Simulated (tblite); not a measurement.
Species: C4H4N3O2 (doublet state).
Structure used (GFN2-xTB), in Å, numbered top down from 1:
```xyz
13
C4H4N3O2 angstrom
C      2.774   -0.734    0.415
C      1.458   -0.732   -0.076
O      0.965   -1.486   -0.897
O      0.722    0.294    0.514
C     -0.551    0.490    0.204
N     -1.292    1.445    0.734
C     -2.487    1.274    0.148
N     -2.526    0.276   -0.707
N     -1.291   -0.229   -0.675
H      3.468   -1.470    0.055
H      3.077   -0.006    1.143
H     -3.331    1.896    0.358
H     -0.990   -1.020   -1.232
```

Level: GFN2-xTB in tblite, geometry and Hessian alike; calculated harmonic values, unscaled, isolated species. Against measured fundamentals such values can be off by several per cent, at times by over 20. One conformer, not necessarily the lowest. Open shells enter through the occupations alone, without spin polarisation, and single modes of such species can be off by tens of per cent.

Harmonic wavenumbers (cm⁻¹): 78.0, 88.0, 190.7, 322.5, 344.7, 366.0, 424.8, 578.4, 593.9, 621.2, 666.6, 693.1, 738.1, 749.8, 851.4, 868.5, 909.6, 983.0, 1002.1, 1062.5, 1119.9, 1139.6, 1219.1, 1306.8, 1345.1, 1351.7, 1414.5, 1508.9, 1646.0, 3130.5, 3192.1, 3205.5, 3366.0.

A = 5344, B = 1145, C = 943.1 MHz; mass 126.030 u (most abundant isotopes); point group Cs, symmetry number 1; spin multiplicity 2.

Problem. What is the zero-point energy?

Solution. Half the sum of the wavenumbers: 18539 cm⁻¹ = 53.01 kcal/mol.

Problem. Give the ideal-gas entropy at 350 K and 1 bar in the rigid-rotor, harmonic-oscillator model (classical rotation).

Solution. Translation 41.23, rotation 28.89, vibration 21.75, spin (R ln 2) 1.38: S = 93.3 cal/(mol K).

Problem. And Cp and H(350 K) − H(0)?

Solution. Cp = 34.42 cal/(mol K), of which vibrations give 26.47 (their classical limit is 33 R = 65.6); H(350 K) − H(0) = 7.06 kcal/mol without the zero-point energy, 4.28 from vibrations.

Problem. How do the functions run with temperature in this model?

Solution. 
```csv
T (K),S (cal/(mol K)),Cp (cal/(mol K)),H − H(0) (kcal/mol),G − H(0) (kcal/mol),ln q(vib)
50,57.4,10.8,0.45,-2.42,0.20
100,65.9,13.9,1.06,-5.52,0.82
298.15,88.1,30.2,5.39,-20.87,3.89
373.15,95.5,36.2,7.88,-27.76,5.20
500,107.3,44.2,13.00,-40.63,7.49
750,127.3,54.1,25.41,-70.03,11.96
1000,143.6,59.7,39.68,-103.96,16.14
```

q(vib) and H(0) count from the zero-point level.

Problem. What must be added to the electronic energy to get the Gibbs energy at 350 K and 1 bar?

Solution. ZPE + [H(350 K) − H(0)] − T·S = 53.01 + 7.06 − 32.64 = 27.43 kcal/mol.

Problem. Which modes carry the vibrational entropy at 350 K?

Solution. 78.0 cm⁻¹: 4.26; 88.0 cm⁻¹: 4.02; 190.7 cm⁻¹: 2.52; 322.5 cm⁻¹: 1.57; 344.7 cm⁻¹: 1.45; 366.0 cm⁻¹: 1.35 cal/(mol K); the other 27 give 6.59 together.

Problem. Blend soft modes into free rotors: weight 1/[1 + (100 cm⁻¹/ν̃)⁴] for the oscillator and the rest for a rotor with moment μB/(μ + B), μ = h/(8π²ν), B = 10⁻⁴⁴ kg m². What vibrational entropy results?

Solution. 20.48 cal/(mol K) in place of 21.75, which changes −T·S at 350 K by +0.45 kcal/mol.

Hindered rotation and anharmonicity are outside this model. Other conformers, if any are populated, would add a mixing term that is left out.

The run took 0.62 s wall on one thread of an Arm Neoverse N1, no GPU, shared host with 64 logical CPUs at a one-minute load of 59. This covers the Hessian and the dipole derivatives.
